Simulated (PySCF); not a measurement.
Ranking problems on computed properties.

Each SMILES stands for a single optimised conformer of the isolated species, non-relativistic unless stated. Electronic properties by PySCF.

Dipoles, sizes and rotational constants follow the conformer. The torsions of the flexible species, by atom-mapped SMILES:
- `[CH:1]#[C:2][CH2:3][C:4](=[O:5])[O:6][CH:7]=[O:8]`: C2–C3–C4–O5 -107°, C3–C4–O6–C7 -169°, C4–O6–C7–O8 5°
- `[CH3:1][CH2:2][CH2:3][CH2:4][C:5]#[O+:6]`: C1–C2–C3–C4 -61°, C2–C3–C4–C5 -79°
- `[CH3:1][NH:2][Si@H:3]([CH3:4])[F:5]`: C1–N2–Si3–C4 -58°

(1) Rank by lowest triplet excitation (Tamm–Dancoff), highest first (TDA PBE0/def2-SVPD at GFN2-xTB geometries).
A. `CN[Si@H](C)F`
B. `C/C(Cl)=C\F`
C. `C(CC)CC#[O+]`
D. `F[C@@H]1C[C@@H]1Cl`
E. `C#CCC(=O)OC=O`

(2) By how much do the two ends of that ranking differ?

(3) Rank by smallest rotational constant, lowest first (GFN2-xTB).
A. `CN[Si@H](C)F`
B. `CC1=COC(C)=P1`
C. `F[C@@H]1C[C@@H]1Cl`
D. `CCCCC#[O+]`
E. `C/C(Cl)=C\F`
F. `C#CCC(=O)OC=O`

(4) Rank by static isotropic polarisability, lowest first (PBE0/def2-SVPD at GFN2-xTB geometries).
A. `CN[Si@H](C)F`
B. `C#CCC(=O)OC=O`
C. `F[C@@H]1C[C@@H]1Cl`
D. `C/C(Cl)=C/F`

(5) Rank by lowest singlet excitation, highest first (TDDFT PBE0/def2-SVPD at GFN2-xTB geometries).
A. `CCCCC#[O+]`
B. `C1[C@@H](F)[C@H]1Cl`
C. `[Si@H](C)(NC)F`
D. `C#CCC(=O)OC=O`

(6) Give the two extremes of that set as wavelengths.

(7) Rank by HOMO energy, lowest first (PBE0/def2-SVPD at GFN2-xTB geometries).
A. `Cl/C(C)=C\F`
B. `[C@H]1([C@H](F)C1)Cl`
C. `CCCCC#[O+]`
D. `CN[Si@H](C)F`

(8) By how much do the two ends of that ranking differ?

(9) Rank by dipole moment, lowest first (PBE0/def2-SVPD at GFN2-xTB geometries).
A. `C#CCC(=O)OC=O`
B. `C/C(Cl)=C\F`
C. `CN[Si@H](C)F`
D. `F[C@@H]1C[C@@H]1Cl`

(10) By how much do the two ends of that ranking differ?

## Answers

(1) D (5.98 eV), A (5.77 eV), C (5.21 eV), E (4.24 eV), B (4.13 eV).

(2) By 1.85 eV, between `F[C@@H]1C[C@@H]1Cl` and `C/C(Cl)=C\F`.

(3) F (1.165 GHz), B (1.328 GHz), D (1.802 GHz), E (1.889 GHz), A (2.084 GHz), C (2.429 GHz).

(4) C (48.7 au), D (52.4 au), A (58.3 au), B (65.7 au).

(5) B (6.63 eV), C (6.02 eV), A (5.31 eV), D (4.74 eV).

(6) `C#CCC(=O)OC=O`: 262 nm; `F[C@@H]1C[C@@H]1Cl`: 187 nm.

(7) C (-14.04 eV), B (-8.08 eV), A (-7.33 eV), D (-6.94 eV).

(8) By 7.10 eV, between `CN[Si@H](C)F` and `CCCCC#[O+]`.

(9) B (0.54 D), C (2.23 D), D (2.87 D), A (3.89 D).

(10) By 3.35 D, between `C#CCC(=O)OC=O` and `C/C(Cl)=C\F`.

Cost: 7 timed runs behind this (inputs of 9 to 15 atoms) took 6.2 to 43 s of wall time each (median 19 s), on one thread of various AMD EPYC, Arm Neoverse and Intel Xeon processors. The hosts were shared with other jobs.
